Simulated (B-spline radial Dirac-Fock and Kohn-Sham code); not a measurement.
# Magnetic form factor of the 5f shell of Es⁺

System: Es⁺, configuration 1s2 2s2 2p6 3s2 3p6 3d10 4s2 4p6 4d10 4f14 5s2 5p6 5d10 5f11 6s2 6p6 6d1 (not the ground configuration).

The computed values come from an atomic code on a B-spline grid: relativistic Hartree-Fock (Dirac-Fock) wave functions, averaged over the configuration. ⟨j_K⟩ is the integral of the 5f radial density with the spherical Bessel function j_K(4πsr), s = sin θ/λ.

| s (Å⁻¹) | ⟨j0⟩ | ⟨j2⟩ | ⟨j4⟩ | ⟨j6⟩ |
| --- | --- | --- | --- | --- |
| 0 | 1.0000 | 0.0000 | 0.0000 | 0.0000 |
| 0.05 | 0.9711 | 0.0115 | 0.0001 | 0.0000 |
| 0.1 | 0.8908 | 0.0422 | 0.0011 | 0.0000 |
| 0.15 | 0.7754 | 0.0834 | 0.0045 | 0.0002 |
| 0.2 | 0.6436 | 0.1257 | 0.0113 | 0.0009 |
| 0.25 | 0.5110 | 0.1620 | 0.0214 | 0.0025 |
| 0.3 | 0.3883 | 0.1885 | 0.0340 | 0.0052 |
| 0.35 | 0.2816 | 0.2041 | 0.0478 | 0.0090 |
| 0.4 | 0.1933 | 0.2093 | 0.0615 | 0.0138 |
| 0.45 | 0.1233 | 0.2058 | 0.0742 | 0.0195 |
| 0.5 | 0.0703 | 0.1952 | 0.0851 | 0.0256 |
| 0.6 | 0.0060 | 0.1612 | 0.0999 | 0.0382 |
| 0.7 | -0.0186 | 0.1204 | 0.1048 | 0.0495 |
| 0.8 | -0.0205 | 0.0818 | 0.1012 | 0.0580 |
| 0.9 | -0.0117 | 0.0498 | 0.0915 | 0.0632 |
| 1 | 0.0002 | 0.0261 | 0.0782 | 0.0649 |
| 1.1 | 0.0110 | 0.0103 | 0.0636 | 0.0636 |
| 1.2 | 0.0189 | 0.0010 | 0.0492 | 0.0599 |
| 1.4 | 0.0253 | -0.0042 | 0.0252 | 0.0480 |
| 1.6 | 0.0228 | -0.0005 | 0.0095 | 0.0341 |

Radial moments of the shell: ⟨r²⟩ = 1.602, ⟨r⁴⟩ = 5.945, ⟨r⁶⟩ = 49.01 in powers of bohr.
